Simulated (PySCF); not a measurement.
## The 3-electron isoelectronic series, spin-free X2C

Calculated with PySCF 2.14 from differences of total energies of unrestricted determinants, without spin-orbit coupling. Each ion has its own even-tempered basis scaled to its charge (20s9p6d6f5g for the first); frozen: nothing. Ionisation energies in eV, correlation energies of the ion in mhartree.

```json
{"ion": "C(3+)", "configuration": "[He] 2s1 (2S)", "UHF": "64.383", "LDA": "64.392", "PBE": "64.949", "PBE0": "64.869", "r2SCAN": "64.387", "MP2 (all electrons)": "64.490", "E_corr MP2": "-46.6", "NIST (with spin-orbit, Breit and QED)": "64.494"}
{"ion": "P(12+)", "configuration": "[He] 2s1 (2S)", "UHF": "611.71", "LDA": "610.68", "PBE": "613.04", "PBE0": "612.77", "r2SCAN": "611.21", "MP2 (all electrons)": "611.86", "E_corr MP2": "-51.1", "NIST (with spin-orbit, Breit and QED)": "611.74 (t)"}
{"ion": "V(20+)", "configuration": "[He] 2s1 (2S)", "UHF": "1570.0", "LDA": "1567.8", "PBE": "1572.0", "PBE0": "1571.6", "r2SCAN": "1569.0", "MP2 (all electrons)": "1570.2", "E_corr MP2": "-53.4", "NIST (with spin-orbit, Breit and QED)": "1569.7 (t)"}
{"ion": "Ga(28+)", "configuration": "[He] 2s1 (2S)", "UHF": "2985.6", "LDA": "2982.2", "PBE": "2988.3", "PBE0": "2987.7", "r2SCAN": "2984.1", "MP2 (all electrons)": "2985.8", "E_corr MP2": "-55.6", "NIST (with spin-orbit, Breit and QED)": "2984.4 (t)"}
{"ion": "Zr(37+)", "configuration": "[He] 2s1 (2S)", "UHF": "5150.0", "LDA": "5144.9", "PBE": "5153.5", "PBE0": "5152.7", "r2SCAN": "5147.9", "MP2 (all electrons)": "5150.2", "E_corr MP2": "-58.9", "NIST (with spin-orbit, Breit and QED)": "5146.9 (t)"}
{"ion": "Cd(45+)", "configuration": "[He] 2s1 (2S)", "UHF": "7613.7", "LDA": "7607.2", "PBE": "7618.1", "PBE0": "7617.0", "r2SCAN": "7611.1", "MP2 (all electrons)": "7613.9", "E_corr MP2": "-62.5", "NIST (with spin-orbit, Breit and QED)": "7607.9 (t)"}
{"ion": "Ba(53+)", "configuration": "[He] 2s1 (2S)", "UHF": "10626.3", "LDA": "10618.0", "PBE": "10631.6", "PBE0": "10630.3", "r2SCAN": "10623.2", "MP2 (all electrons)": "10626.6", "E_corr MP2": "-66.9", "NIST (with spin-orbit, Breit and QED)": "10616.42 ± 0.05 (t)"}
{"ion": "Gd(61+)", "configuration": "[He] 2s1 (2S)", "UHF": "14240.4", "LDA": "14230.2", "PBE": "14246.7", "PBE0": "14245.2", "r2SCAN": "14236.9", "MP2 (all electrons)": "14240.7", "E_corr MP2": "-72.5", "NIST (with spin-orbit, Breit and QED)": "14224.57 ± 0.1 (t)"}
{"ion": "Hf(69+)", "configuration": "[He] 2s1 (2S)", "UHF": "18526.3", "LDA": "18513.9", "PBE": "18533.9", "PBE0": "18532.1", "r2SCAN": "18522.4", "MP2 (all electrons)": "18526.6", "E_corr MP2": "-79.4", "NIST (with spin-orbit, Breit and QED)": "18502.32 ± 0.17 (t)"}
{"ion": "Hg(77+)", "configuration": "[He] 2s1 (2S)", "UHF": "23579.2", "LDA": "23564.2", "PBE": "23588.4", "PBE0": "23586.1", "r2SCAN": "23575.0", "MP2 (all electrons)": "23579.4", "E_corr MP2": "-88.3", "NIST (with spin-orbit, Breit and QED)": "23544.1 ± 0.3 (t)"}
{"ion": "Ra(85+)", "configuration": "[He] 2s1 (2S)", "UHF": "29529.4", "LDA": "29511.4", "PBE": "29540.9", "PBE0": "29538.1", "r2SCAN": "29525.3", "MP2 (all electrons)": "29529.7", "E_corr MP2": "-100.1", "NIST (with spin-orbit, Breit and QED)": "29479.8 ± 0.5 (t)"}
{"ion": "Cm(93+)", "configuration": "[He] 2s1 (2S)", "UHF": "36561.1", "LDA": "36539.7", "PBE": "36576.0", "PBE0": "36572.4", "r2SCAN": "36557.8", "MP2 (all electrons)": "36561.5", "E_corr MP2": "-116.2", "NIST (with spin-orbit, Breit and QED)": "36493 ± 0.9 (t)"}
```

Each ion has its own basis, which adds noise of up to about 0.1 % along the series.

NIST values marked (s) are semi-empirical, (t) theoretical. Open shells are high-spin determinants of the terms that Hund's rules give.

At high Z the X2C-1e correlation energies are inflated by the missing two-electron picture change in the 1s pairs.
